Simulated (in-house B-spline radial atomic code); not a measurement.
Orbital energies and mean radii along the 97-electron series, configuration [Rn] 5f11. The effective charge is n√(-2ε), a non-relativistic measure. Computed with an all-electron radial atomic-structure program (B-spline basis): non-relativistic Hartree-Fock, average of the configuration, point nuclei.

For ions that NIST doesn't list, the configuration is carried over from the isoelectronic series.

This level leaves out relativity, spin-orbit splitting included, which matters for heavy ions.

```tsv
ion	Z	energy of 5p (Eh)	mean radius of 5p (bohr)	energy of 5d (Eh)	mean radius of 5d (bohr)	energy of 6s (Eh)	mean radius of 6s (bohr)	energy of 5s (Eh)	mean radius of 5s (bohr)	effective charge of 5p
Db8+	105	-17.353	0.62778	-12.392	0.67228	-6.2927	1.2675	-20.095	0.60992	29.456
Sg9+	106	-18.691	0.61716	-13.607	0.65869	-7.098	1.2304	-21.493	0.6003	30.57
Bh10+	107	-20.078	0.60685	-14.872	0.64563	-7.9376	1.1958	-22.943	0.59094	31.685
Hs11+	108	?	?	?	?	?	?	?	?	?
Mt12+	109	-23.001	0.58715	-17.546	0.62096	-9.7168	1.1332	-25.992	0.57298	33.913
Ds13+	110	-24.535	0.57774	-18.955	0.60932	-10.656	1.1047	-27.589	0.56437	35.025
Rg14+	111	-26.115	0.56861	-20.409	0.59811	-11.626	1.0778	-29.232	0.55599	36.135
Cn15+	112	-27.741	0.55975	-21.909	0.58731	-12.629	1.0525	-30.922	0.54785	37.243
Fl17+	114	-31.129	0.5428	-25.045	0.56686	-14.728	1.0057	-34.44	0.53221	39.452
Mc18+	115	?	?	?	?	?	?	?	?	?
Lv19+	116	-34.697	0.52681	-28.359	0.54782	-16.951	0.96352	-38.137	0.5174	41.651
Ts20+	117	?	?	?	?	?	?	?	?	?
Og21+	118	-38.44	0.51173	-31.848	0.53005	-19.297	0.92518	-42.011	0.50337	43.841
```

(1) Fill in the row of Hs11+.

(2) Fill in the row of Mc18+.

(3) Fill in the row of Ts20+.

(4) How does the screening of 5p change?

Answers

(1) energy of 5p (Eh): -21.516; mean radius of 5p (bohr): 0.59685; energy of 5d (Eh): -16.185; mean radius of 5d (bohr): 0.63306; energy of 6s (Eh): -8.8107; mean radius of 6s (bohr): 1.1635; energy of 5s (Eh): -24.443; mean radius of 5s (bohr): 0.58183; effective charge of 5p: 32.799.

(2) energy of 5p (Eh): -32.891; mean radius of 5p (bohr): 0.53469; energy of 5d (Eh): -26.68; mean radius of 5d (bohr): 0.55717; energy of 6s (Eh): -15.824; mean radius of 6s (bohr): 0.9841; energy of 5s (Eh): -36.266; mean radius of 5s (bohr): 0.52471; effective charge of 5p: 40.553.

(3) energy of 5p (Eh): -36.547; mean radius of 5p (bohr): 0.51916; energy of 5d (Eh): -30.082; mean radius of 5d (bohr): 0.53878; energy of 6s (Eh): -18.109; mean radius of 6s (bohr): 0.9439; energy of 5s (Eh): -40.052; mean radius of 5s (bohr): 0.51029; effective charge of 5p: 42.747.

(4) Z less the effective charge goes from 75.54 at Z = 105 to 74.16 at Z = 118.

Run times: 13 timed runs behind this took 0.08 to 0.32 s of wall time each (median 0.15 s), on one thread (processor not recorded).
